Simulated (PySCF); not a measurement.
Sn(Me)2(OH)(NMe2) (C₄H₁₃NOSn), SMILES C[N](C)[Sn]([CH3])([CH3])[OH].

Geometry optimised at B3LYP-D3(BJ)/def2-SVP. The def2 effective core potentials stand for the cores of Sn; spin–orbit coupling is left out. One conformer was computed; it need not be the lowest.

Calculation: B3LYP-D3(BJ)/def2-SVP (PySCF 2.14.0).

Frequencies are harmonic and unscaled.

List the normal modes with their intensities. (An estimate is asked for; the answer gives what the named calculation found.)


| mode | ν (cm⁻¹) | IR (km/mol) | moving atoms (share of kinetic energy) |
|---|---|---|---|
| 1 | 42 | 0.4 | H 71 %, C 25 % |
| 2 | 59 | 0.2 | H 60 %, C 35 % |
| 3 | 74 | 0.1 | H 96 % |
| 4 | 89 | 1.5 | H 34 %, O 29 %, C 25 % |
| 5 | 114 | 2.7 | C 63 %, H 30 % |
| 6 | 125 | 4.2 | C 56 %, H 34 % |
| 7 | 149 | 20.9 | H 48 %, C 22 %, O 19 %, Sn 9 % |
| 8 | 151 | 31.1 | H 39 %, C 26 %, O 12 %, N 12 %, Sn 11 % |
| 9 | 163 | 1.3 | O 36 %, H 30 %, C 19 %, Sn 8 % |
| 10 | 204 | 67.4 | H 63 %, O 23 % |
| 11 | 242 | 0.1 | H 96 % |
| 12 | 262 | 8.0 | C 44 %, H 25 %, N 21 %, Sn 8 % |
| 13 | 274 | 21.2 | H 57 %, N 27 %, C 9 % |
| 14 | 303 | 8.3 | C 47 %, H 28 %, Sn 14 %, N 11 % |
| 15 | 501 | 4.2 | C 70 %, H 20 % |
| 16 | 530 | 28.4 | C 39 %, N 26 %, H 26 %, Sn 10 % |
| 17 | 538 | 26.0 | C 64 %, H 19 %, Sn 15 % |
| 18 | 585 | 81.5 | O 85 %, Sn 12 % |
| 19 | 711 | 21.8 | H 86 %, C 14 % |
| 20 | 730 | 5.7 | H 84 %, C 16 % |
| 21 | 763 | 43.8 | H 82 %, C 16 % |
| 22 | 778 | 43.6 | H 81 %, C 18 % |
| 23 | 812 | 119.7 | H 90 % |
| 24 | 988 | 103.6 | C 44 %, H 30 %, N 25 % |
| 25 | 1088 | 2.5 | H 73 %, C 25 % |
| 26 | 1115 | 0.9 | H 80 %, C 19 % |
| 27 | 1159 | 2.5 | H 70 %, C 19 %, N 11 % |
| 28 | 1207 | 0.8 | H 81 %, C 19 % |
| 29 | 1213 | 2.4 | H 82 %, C 17 % |
| 30 | 1241 | 86.0 | N 58 %, C 31 %, H 11 % |
| 31 | 1274 | 20.2 | H 44 %, N 32 %, C 24 % |
| 32 | 1431 | 1.7 | H 92 % |
| 33 | 1434 | 0.9 | H 95 % |
| 34 | 1436 | 2.0 | H 90 %, C 9 % |
| 35 | 1437 | 3.1 | H 95 % |
| 36 | 1439 | 5.4 | H 95 % |
| 37 | 1450 | 3.7 | H 96 % |
| 38 | 1452 | 3.8 | H 94 % |
| 39 | 1463 | 22.0 | H 87 %, C 13 % |
| 40 | 1484 | 18.6 | H 96 % |
| 41 | 1500 | 1.6 | H 96 % |
| 42 | 2917 | 107.6 | H 95 % |
| 43 | 2930 | 151.9 | H 96 % |
| 44 | 2982 | 128.3 | H 92 % |
| 45 | 2988 | 13.7 | H 91 %, C 9 % |
| 46 | 3047 | 5.7 | H 98 % |
| 47 | 3051 | 4.2 | H 98 % |
| 48 | 3085 | 25.7 | H 91 %, C 9 % |
| 49 | 3086 | 23.9 | H 91 %, C 9 % |
| 50 | 3155 | 3.3 | H 90 %, C 10 % |
| 51 | 3156 | 2.9 | H 90 %, C 10 % |
| 52 | 3158 | 4.3 | H 90 %, C 10 % |
| 53 | 3165 | 1.5 | H 90 %, C 10 % |
| 54 | 3834 | 32.6 | H 94 % |
